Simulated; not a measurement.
All-electron atom: the rutherfordium ion Rf4+ in [Hg] 5f14 6p4 6f2 (not the ground configuration). All-electron calculation, scalar-relativistic Kohn-Sham, r2SCAN, spin-unpolarised, spherical densities, finite nucleus; meta-GGA in the generalised Kohn-Sham scheme; Fermi nuclear charge, rms radius 5.95 fm (estimated from 0.836 A^(1/3) + 0.57 fm). Program: a radial shooting solver on a logarithmic mesh with Libxc functionals.

Normalised radial functions P(r) = r R(r), r in bohr:

r               5s       5d       6p
0.0009077   0.2192   0.0000   0.0035
0.00125     0.2577   0.0001   0.0057
0.001721    0.2963   0.0002   0.0093
0.002371    0.3304   0.0005   0.0151
0.003239    0.3514   0.0011   0.0241
0.00446     0.3481   0.0026   0.0383
0.006142    0.3033   0.0059   0.0597
0.008391    0.2024   0.0130   0.0892
0.01156     0.0295   0.0283   0.1282
0.01591    -0.2000   0.0599   0.1706
0.02191    -0.4228   0.1204   0.2005
0.02994    -0.5120   0.2215   0.1888
0.04123    -0.3250   0.3720   0.1002
0.05678     0.1672   0.5313  -0.0716
0.07757     0.6504   0.5817  -0.2412
0.1068      0.5761   0.3521  -0.2426
0.1471     -0.2777  -0.2119   0.0367
0.2026     -1.0050  -0.7578   0.3555
0.2768     -0.4152  -0.6494   0.2412
0.3811      1.0784   0.2858  -0.3108
0.5249      1.6861   1.2485  -0.5334
0.717       1.0454   1.3515   0.0368
0.9875      0.3040   0.7830   0.8169
1.36        0.0398   0.2595   1.0065
1.873       0.0020   0.0457   0.6247
2.558       0.0000   0.0038   0.2167
3.523       0.0000   0.0001   0.0362
4.852       0.0000   0.0000   0.0024
6.628       0.0000   0.0000   0.0000
9.128       0.0000   0.0000   0.0000

5s: eigenvalue -583.95 eV, 4 radial nodes at r = 0.0121, 0.0516, 0.135, 0.304 bohr, <r> = 0.527 bohr, 90 % of the charge inside 0.742 bohr. 5d: eigenvalue -227.48 eV, 2 radial nodes at r = 0.132, 0.351 bohr, <r> = 0.688 bohr, 90 % of the charge inside 0.997 bohr. 6p: eigenvalue -84.890 eV, 4 radial nodes at r = 0.0503, 0.143, 0.322, 0.707 bohr, <r> = 1.38 bohr, 90 % of the charge inside 1.96 bohr.

The run behind this took 0.22 s on one thread (processor not recorded).
